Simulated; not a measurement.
Lr II, configuration [Rn] 5f11 6d3 7s2 (not the ground configuration).

All-electron calculation, scalar-relativistic Kohn-Sham, LDA (Slater exchange, Perdew-Wang correlation), spin-polarised, spherical densities, point nucleus; open shells are filled with parallel spins first (spin-orbit coupling, left out, can overturn this in heavy ions). Program: a radial shooting solver on a logarithmic mesh with Libxc functionals.

Energy parts (eV):
total: -1021221.06
kinetic: 1279149.89
electron-nucleus: -2655656.78
Hartree: 370622.90
exchange-correlation: -15337.07

Orbitals (lengths in bohr, moments of r in powers of bohr; <r^-3> diverges for s and p1/2):
orbital  occ.  eigenvalue (eV)   <1/r>       <r^4>  <r^-3>
1s up       1        -154265.6   154.7   1.034e-07       -
1s down     1        -154265.6   154.7   1.034e-07       -
2s up       1        -30207.08   36.44  0.00001332       -
2s down     1        -30206.97   36.44  0.00001332       -
2p up       3        -23850.11   27.98  0.00001405   78200
2p down     3        -23850.02   27.98  0.00001405   78200
3s up       1        -7911.227   13.21   0.0004703       -
3s down     1        -7910.657   13.21   0.0004703       -
3p up       3        -6193.381   10.89   0.0006267   19850
3p down     3        -6192.774   10.89   0.0006266   19850
3d up       5        -4976.539   9.950   0.0004934    1955
3d down     5        -4976.017   9.950   0.0004934    1955
4s up       1        -2162.930   5.787    0.009015       -
4s down     1        -2162.473   5.787    0.009014       -
4p up       3        -1605.632   4.886     0.01354    5538
4p down     3        -1605.205   4.886     0.01353    5538
4d up       5        -1142.232   4.400     0.01654   507.5
4d down     5        -1141.758   4.400     0.01652   507.5
4f up       7        -682.6049   4.060     0.01620   118.0
4f down     7        -681.9791   4.060     0.01617   118.0
5s up       1        -529.2876   2.702      0.1408       -
5s down     1        -527.5858   2.705      0.1404       -
5p up       3        -348.1366   2.269      0.2444    1484
5p down     3        -346.1170   2.271      0.2437    1487
5d up       5        -186.0150   1.920      0.4489   116.2
5d down     5        -183.8139   1.922      0.4479   116.5
5f up       7         -36.7320   1.427       1.849   16.61
5f down     4         -34.4222   1.427       1.861   16.64
6s up       1         -93.1722   1.181       2.944       -
6s down     1         -90.9386   1.181       2.944       -
6p up       3         -48.1882  0.9164       7.592   256.7
6p down     3         -45.9811  0.9157       7.665   256.3
6d up       3         -12.9999  0.5888       50.71   9.975
6d down     0         -11.1378  0.5727       61.71   9.390
7s up       1         -14.3803  0.4421       121.5       -
7s down     1         -13.0217  0.4262       141.5       -

The highest occupied level is 6d up at -13.000 eV. Spin moment in Bohr magnetons: 6.

Cost: the run behind this took 0.42 s (wall time) on one thread (processor not recorded).
